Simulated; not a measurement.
Job for the program: U-B3LYP/cc-pVTZ on BFH2 (SMILES BF), a point of a bond scan (R = 4.229 Å).

Input:
```yaml
crystal:
  periodic: [false, false, false]
  atoms:
    - {symbol: B, position_ang: [-0.09665943, -0.34946881, -0.56788092]}
    - {symbol: H, position_ang: [-1.20053317, -0.38394530, -1.01906350]}
    - {symbol: H, position_ang: [0.84753501, -0.89230724, -1.05482534]}
    - {symbol: F, position_ang: [0.51000019, 1.84388796, 2.99628679]}
basis:
  gaussian:
    orbitals: cc-pVTZ
hamiltonian:
  xc: {name: B3LYP}
magnetization: {spin_polarized: true, initial_magnetization: 0}
```

### Question
Give the final energy of this run.

### Answer
-125.7186 hartree. Its determinant has ⟨S²⟩ = 0.80, a mixture of spin states.
